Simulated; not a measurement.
Reactions of `CCBSC`.

Isolated molecules relaxed with PBE0-D4/def2-TZVP; ΔE leaves out vibrations. CBS: MP2 limit from def2 TZ/QZ plus the TZ coupled-cluster correction, frozen cores. This one scheme is used for every species. For Ge outer-core shells are correlated without core-valence functions, which leaves a few kJ/mol of doubt a bond. Scalar relativity is left out up to krypton. Each species was taken in one conformer, which may not be the lowest.

```
                                                reaction  MP2/CBS(def2) (eV)  CCSD(T)/CBS(def2) (eV)
                    `CCBSC` + `C#CC` → `C#CCBCC` + CH₃SH                1.01                    1.00
                       `CCBSC` + `NCF` → `CCNCF` + `BSC`                0.66                    0.62
                  `CCBSC` + GeH₄ → `CS[BH][GeH3]` + `CC`               -0.07                   -0.08
                       `CCBSC` + `CCS` → `CCSCC` + `BSC`                0.35                    0.37
               `CCBSC` + `N=C(O)O` → `CN=C(O)O` + `CCBS`                0.23                    0.21
`CCBSC` + `[OH][AlH][CH2]F` → `C[O][AlH][CH2]F` + `CCBS`                0.64                    0.56
```

Largest T1 diagnostic: 0.014, for `BSC`.

Wall-clock times of runs on species here (5 to 15 atoms): PBE0-D4/def2-TZVP relaxation (17 runs), 2.5 s to 3.4 min each; PBE0-D4/def2-TZVP vibrational analysis (12 runs), 7.5 s to 4.3 min each. They ran on 2 to 4 threads of various Arm Neoverse and Intel Xeon processors (where recorded). Some hosts were shared, and the program was a development build.
